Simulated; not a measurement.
ScCl porphine (C₂₀H₁₂ClN₄Sc). Total charge 0; triplet. Geometry PBE-D4/def2-SVP, that of the neutral singlet; atoms count from 1.

```xyz
38

C    -3.2586    0.3462   -2.8249
C    -2.2006    0.4651   -3.6959
C    -0.9915    0.3222   -2.9103
C     0.3175    0.4198   -3.4122
C     1.5109    0.3650   -2.6721
C     2.8408    0.5512   -3.2161
C     3.7191    0.4643   -2.1611
C     2.9258    0.2250   -0.9725
C     3.4348    0.1115    0.3325
C     2.6936   -0.0417    1.5166
C     3.2512   -0.0727    2.8536
C     2.1932   -0.1916    3.7244
C     0.9891   -0.2332    2.9195
C    -0.3204   -0.3110    3.4236
C    -1.5133   -0.2752    2.6816
C    -2.8483   -0.2758    3.2449
C    -3.7265   -0.1888    2.1899
C    -2.9282   -0.1352    0.9819
C    -3.4376   -0.0028   -0.3211
C    -2.6959    0.1306   -1.5073
N    -1.3190    0.1123   -1.5870
N    -1.5890   -0.1970    1.3066
N     1.3200   -0.1484    1.5832
N     1.5899    0.1614   -1.3102
H    -4.3305    0.4100   -3.0481
H    -2.2301    0.6461   -4.7772
H     0.4175    0.5903   -4.4941
H     3.0674    0.7372   -4.2729
H     4.8111    0.5645   -2.1785
H     4.5267    0.1839    0.4421
H     4.3194    0.0001    3.0910
H     2.2189   -0.2358    4.8200
H    -0.4233   -0.3729    4.5168
H    -3.0785   -0.3245    4.3161
H    -4.8222   -0.1518    2.2215
H    -4.5324    0.0335   -0.4193
Sc    0.0186   -0.6971   -0.0729
Cl    0.0806   -2.9847   -0.3123
```

Single mean-field runs in def2-TZVP are fitted with def2-universal-jkfit. At PBE0-D4/def2-TZVP a singlet of charge 0 lies 1.91 eV below the triplet at the same geometry.

Question: Estimate the Mulliken populations of the heavy atoms from the PBE0/def2-TZVP orbitals of the program.

Answer: 
| atom | charge (e) | spin (α − β) | d electrons |
| --- | --- | --- | --- |
| C1 | -0.21 | 0.15 | – |
| C2 | -0.20 | -0.05 | – |
| C3 | 0.42 | 0.31 | – |
| C4 | -0.59 | -0.22 | – |
| C5 | 0.42 | 0.31 | – |
| C6 | -0.20 | -0.05 | – |
| C7 | -0.21 | 0.15 | – |
| C8 | 0.46 | 0.11 | – |
| C9 | -0.69 | 0.21 | – |
| C10 | 0.46 | 0.11 | – |
| C11 | -0.21 | 0.15 | – |
| C12 | -0.20 | -0.05 | – |
| C13 | 0.42 | 0.31 | – |
| C14 | -0.59 | -0.22 | – |
| C15 | 0.42 | 0.31 | – |
| C16 | -0.20 | -0.05 | – |
| C17 | -0.21 | 0.15 | – |
| C18 | 0.46 | 0.11 | – |
| C19 | -0.69 | 0.21 | – |
| C20 | 0.46 | 0.11 | – |
| N21 | -0.35 | -0.02 | – |
| N22 | -0.35 | -0.02 | – |
| N23 | -0.35 | -0.02 | – |
| N24 | -0.35 | -0.02 | – |
| Sc37 | 1.02 | 0.00 | 1.29 |
| Cl38 | -0.47 | 0.00 | – |
Mulliken values depend strongly on the basis.

Question: Where does the spin sit?

Answer: Summed by element: C 2.10, N -0.06, H -0.04, Sc 0.00, Cl 0.00, of 2 unpaired in all. Largest on single atoms: C3 0.31, C13 0.31, C5 0.31.

Question: And the Mayer bond orders between heavy atoms (over 0.3)?

Answer: N21–Sc37 0.56 (2.18 Å); N22–Sc37 0.56 (2.18 Å); N23–Sc37 0.56 (2.18 Å); N24–Sc37 0.56 (2.18 Å); Sc37–Cl38 0.92 (2.30 Å); C1–C2 1.61 (1.38 Å); C1–C20 1.08 (1.45 Å); C2–C3 1.10 (1.45 Å); C3–C4 1.25 (1.41 Å); C3–N21 1.10 (1.38 Å); C4–C5 1.25 (1.41 Å); C5–C6 1.10 (1.45 Å); C5–N24 1.10 (1.38 Å); C6–C7 1.61 (1.38 Å); C7–C8 1.08 (1.45 Å); C8–C9 1.23 (1.41 Å); C8–N24 1.19 (1.38 Å); C9–C10 1.23 (1.41 Å); C10–C11 1.08 (1.45 Å); C10–N23 1.19 (1.38 Å); C11–C12 1.61 (1.38 Å); C12–C13 1.10 (1.45 Å); C13–C14 1.25 (1.41 Å); C13–N23 1.10 (1.38 Å); C14–C15 1.25 (1.41 Å); C15–C16 1.10 (1.45 Å); C15–N22 1.10 (1.38 Å); C16–C17 1.61 (1.38 Å); C17–C18 1.08 (1.45 Å); C18–C19 1.23 (1.41 Å); C18–N22 1.19 (1.38 Å); C19–C20 1.23 (1.41 Å); C20–N21 1.19 (1.38 Å).
